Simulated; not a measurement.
`CB(O)[SeH]` + `C=NB[SiH3]` → `C=NB[SeH]` + `CB(O)[SiH3]`  (redistribution)

Program: an electronic-structure code. Geometries: PBE0-D4/def2-TZVP. ΔE: electronic, gas phase. CCSD(T)/CBS adds triple-zeta CCSD(T) − MP2 to the extrapolated MP2 energy (def2 sets, frozen cores). DFT in def2-TZVPP. For Se outer-core shells are correlated without core-valence functions, which leaves a few kJ/mol of doubt a bond. Scalar relativity is left out up to krypton. Each species was taken in one conformer, which may not be the lowest.

| level | ΔE (kJ/mol) | difference from CCSD(T)/CBS |
| --- | --- | --- |
| LDA (SPW92) | 30.2 | 4.9 |
| B97M-V | 27.8 | 2.5 |
| r2SCAN0-D4 | 26.5 | 1.2 |
| CAM-B3LYP-D4 | 23.6 | -1.7 |
| r2SCAN0 | 26.5 | 1.2 |
| RPA@PBE/def2-TZVPP | 24.3 | -1.0 |
| MP2/def2-SVP | 26.9 | 1.6 |
| MP2/def2-TZVPP | 25.5 | 0.2 |
| CCSD/def2-TZVPP | 24.5 | -0.8 |
| HF/CBS(def2) | 18.6 | -6.7 |
| CCSD(T)/CBS | 25.3 | 0 |

Largest T1 diagnostic among the species: 0.017.

In def2-TZVPP, CCSD(T) changes the Hartree–Fock value by +6.8 kJ/mol (the triples alone add +1.2 kJ/mol) and MP2 changes it by +6.7 kJ/mol. Leaving LDA and LC-ωPBE aside and taking each functional with its dispersion term where it has one, the values, not all of them listed here, spread over 5.9 kJ/mol, from ωB97X-V to r2SCAN-D4. LDA lies +3.8 kJ/mol from PBE without D4.

CCSD(T)/CBS has its own doubt, a few kJ/mol and more with outer-core shells, so smaller differences from it don't rank the levels.

Wall times of runs on species here (8 to 11 atoms): LC-wPBE/def2-TZVPP single point (4 runs), 2.1 to 4.8 s each; CAM-B3LYP-D4/def2-TZVPP single point (4 runs), 2.7 to 6.5 s each; wB97X-V/def2-TZVPP single point (4 runs), 6.5 to 14 s each; PBE0-D4/def2-TZVP vibrational analysis (4 runs), 97 s to 3.7 min each. They ran on 2 to 4 threads of Arm Neoverse V1 or Intel Xeon Platinum 8259CL. The hosts were shared, so the times are rough. The program was a development build.
